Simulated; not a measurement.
## Relative stability

The two ends of one reaction step of CH₇FGaN, closed shell (PBE0-D4/def2-TZVP).

A:

Ga1  (0.002, -0.405, -0.441)
F2  (1.116, -0.017, -1.759)
C3  (0.750, -0.811, 1.306)
N4  (-1.706, -0.382, -1.018)
H5  (0.974, 2.342, -0.585)
H6  (0.603, 2.657, -0.017)
H7  (1.397, 0.007, 1.625)
H8  (-0.031, -0.961, 2.052)
H9  (1.357, -1.716, 1.245)
H10  (-2.509, -0.566, -0.443)
H11  (-1.952, -0.148, -1.964)
(Å)

B:

```json
{"atom": "Ga1", "x (Å)": "-0.3641", "y (Å)": "0.2594", "z (Å)": "0.0085"}
{"atom": "F2", "x (Å)": "2.2412", "y (Å)": "1.4471", "z (Å)": "-1.6124"}
{"atom": "C3", "x (Å)": "0.6414", "y (Å)": "-0.7543", "z (Å)": "1.3393"}
{"atom": "N4", "x (Å)": "-1.8664", "y (Å)": "-0.3763", "z (Å)": "-0.7767"}
{"atom": "H5", "x (Å)": "1.4343", "y (Å)": "1.6939", "z (Å)": "-1.2101"}
{"atom": "H6", "x (Å)": "0.0064", "y (Å)": "1.7276", "z (Å)": "-0.4691"}
{"atom": "H7", "x (Å)": "1.6793", "y (Å)": "-0.8577", "z (Å)": "1.0158"}
{"atom": "H8", "x (Å)": "0.6455", "y (Å)": "-0.2257", "z (Å)": "2.2952"}
{"atom": "H9", "x (Å)": "0.2188", "y (Å)": "-1.7480", "z (Å)": "1.4923"}
{"atom": "H10", "x (Å)": "-2.2523", "y (Å)": "-1.2887", "z (Å)": "-0.6034"}
{"atom": "H11", "x (Å)": "-2.3842", "y (Å)": "0.1225", "z (Å)": "-1.4796"}
```

Basis: def2-TZVPP; cores frozen in the correlated methods. Filled d shells of the heavier atoms are correlated. The def2 sets are not built for correlating such inner shells, so the correlated values are less sure here. B3LYP uses VWN-RPA correlation.

(1) Which structure is lower at CCSD(T), and by how much? (To be estimated.)

The T1 diagnostic stays at or below 0.013.

## Answers

(1) The calculation gives: A, by 0.707 eV (electronic energy, against the other). By their contacts, A is a complex of CH₅FGaN ([CH3][Ga]([NH2])[F]) + H₂ and B is a complex of CH₆GaN ([CH3][GaH][NH2]) + HF.

All methods give the same order:

```json
{"method": "SPW92", "E(B) − E(A) (eV)": "0.476"}
{"method": "PBE-D4", "E(B) − E(A) (eV)": "0.613"}
{"method": "BLYP-D4", "E(B) − E(A) (eV)": "0.715"}
{"method": "r2SCAN-D4", "E(B) − E(A) (eV)": "0.740"}
{"method": "B97M-V", "E(B) − E(A) (eV)": "0.657"}
{"method": "PBE0-D4", "E(B) − E(A) (eV)": "0.613"}
{"method": "B3LYP-D4", "E(B) − E(A) (eV)": "0.703"}
{"method": "r2SCAN0-D4", "E(B) − E(A) (eV)": "0.708"}
{"method": "BHLYP-D4", "E(B) − E(A) (eV)": "0.725"}
{"method": "CAM-B3LYP-D4", "E(B) − E(A) (eV)": "0.710"}
{"method": "wB97X-V", "E(B) − E(A) (eV)": "0.735"}
{"method": "wB97M-V", "E(B) − E(A) (eV)": "0.703"}
{"method": "B2PLYP", "E(B) − E(A) (eV)": "0.731"}
{"method": "PBE-QIDH", "E(B) − E(A) (eV)": "0.673"}
{"method": "RPA on PBE", "E(B) − E(A) (eV)": "0.714"}
{"method": "HF", "E(B) − E(A) (eV)": "0.804"}
{"method": "MP2", "E(B) − E(A) (eV)": "0.746"}
{"method": "CCSD", "E(B) − E(A) (eV)": "0.704"}
{"method": "CCSD(T)", "E(B) − E(A) (eV)": "0.707"}
```

Labels in which every atom is bracketed show which atoms are joined, not bond orders.

For scale, one of the runs: CCSD(T)/def2-TZVPP, 239 basis functions, launched by `dft run in.yaml --threads 8 --pin off --events-out ev --progress --plain --max-ram 19148MiB`. Time: 44 s of wall clock on 8 CPU threads of an Intel Xeon Platinum 8488C; the host was shared. Peak host memory: 4.8 GiB.
